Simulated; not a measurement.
Results of a calculation; reference values are marked as such.
Species: the californium ion Cf54+. Configuration: [Kr] 4d8 (the NIST ground configuration).

Code: a radial shooting solver on a logarithmic mesh with Libxc functionals. Model: scalar-relativistic Kohn-Sham, BLYP, spin-polarised, spherical densities, finite nucleus; open shells are filled with parallel spins first (spin-orbit coupling, left out, can overturn this in heavy ions); Fermi nuclear charge, rms radius 5.84 fm (estimated from 0.836 A^(1/3) + 0.57 fm).

Energy parts (hartree):
| part | energy |
|---|---|
| total | -30783.1896 |
| kinetic | 37637.5565 |
| electron-nucleus | -74175.6437 |
| Hartree | 6168.9154 |
| exchange-correlation | -414.0177 |

Orbitals (lengths in bohr, moments of r in powers of bohr):
orbital  occ.  eigenvalue (hartree)       <r^4>
1s up       1             -5082.787   1.389e-07
1s down     1             -5082.785   1.389e-07
2s up       1             -1057.736  0.00001838
2s down     1             -1057.622  0.00001838
2p up       3             -877.6743  0.00001790
2p down     3             -877.5741  0.00001790
3s up       1             -347.0439   0.0006228
3s down     1             -346.9861   0.0006224
3p up       3             -297.4438   0.0007678
3p down     3             -297.3805   0.0007669
3d up       5             -259.2866   0.0005858
3d down     5             -259.1899   0.0005853
4s up       1             -155.8345    0.009544
4s down     1             -155.5779    0.009550
4p up       3             -138.0611     0.01239
4p down     3             -137.8096     0.01241
4d up       5             -122.9759     0.01300
4d down     3             -122.7225     0.01302

The highest occupied level is 4d down at -3339.4 eV. The spin density at the nucleus is -92.7 e/bohr^3 (1s -10.7, 2s -100.0, 3s 14.3, 4s 3.8). Spin moment in Bohr magnetons: 2. Summed over all electrons, <r^2> = 1.867 bohr^2, which gives a Langevin (diamagnetic) susceptibility term of -1.48 x 10^-6 cm^3/mol. For comparison, the ionisation energy in NIST's Atomic Spectra Database is 3340 eV (theoretical). In exact Kohn-Sham theory the highest level is minus the ionisation energy, but local and semilocal functionals leave it too shallow, through self-interaction and a potential that decays too fast; potentials with the right tail come closer.

Time and hardware: the calculation behind this took 0.19 s of wall time on one thread (processor not recorded).
